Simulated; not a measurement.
Results of a calculation; reference values are marked as such.
Species: the thulium ion Tm2+. Configuration: [Xe] 4f13. Code: a radial shooting solver on a logarithmic mesh with Libxc functionals. Model: scalar-relativistic Kohn-Sham, SCAN, spin-polarised, spherical densities, finite nucleus; open shells are filled with parallel spins first (spin-orbit coupling, left out, can overturn this in heavy ions); meta-GGA in the generalised Kohn-Sham scheme; Fermi nuclear charge, rms radius 5.2256 fm.

Radial electron density D(r) = 4 pi r^2 rho(r):

```
   r/bohr * D(r) (the largest magnitude, 125, reaches the edge; | marks zero)
 0.001336 |   *
 0.001555 |    *
 0.001811 |     *
 0.002108 |       *
 0.002454 |         *
 0.002857 |           *
 0.003326 |             *
 0.003872 |                *
 0.004507 |                    *
 0.005247 |                       *
 0.006108 |                           *
 0.007111 |                               *
 0.008279 |                                  *
 0.009638 |                                     *
  0.01122 |                                       *
  0.01306 |                                        *
  0.01521 |                                        *
   0.0177 |                                       *
  0.02061 |                                     *
  0.02399 |                                    *
  0.02793 |                                    *
  0.03251 |                                     *
  0.03785 |                                         *
  0.04407 |                                               *
   0.0513 |                                                   *
  0.05972 |                                                      *
  0.06952 |                                                     *
  0.08094 |                                                 *
  0.09347 |                                            *
   0.1088 |                                         *
   0.1267 |                                          *
   0.1475 |                                              *
   0.1717 |                                                 *
   0.1999 |                                             *
   0.2327 |                                     *
   0.2709 |                           *
   0.3153 |                      *
   0.3671 |                       *
   0.4274 |                          *
   0.4975 |                          *
   0.5792 |                      *
   0.6743 |                *
    0.785 |           *
   0.9139 |        *
    1.064 |      *
    1.239 |    *
    1.442 |   *
    1.679 |  *
    1.954 | *
    2.275 |*
    2.648 *
    3.083 *
    3.589 *
    4.178 *
    4.864 *
    5.663 *
```

D(r) has 4 maxima, at r = 0.0137, 0.0617, 0.172, 0.467 bohr, and minima at 0.0262, 0.112, 0.331 bohr, inside which lie 1.91, 11.13, 29.68 electrons.

The run behind this took 0.34 s of wall time on one thread (processor not recorded).
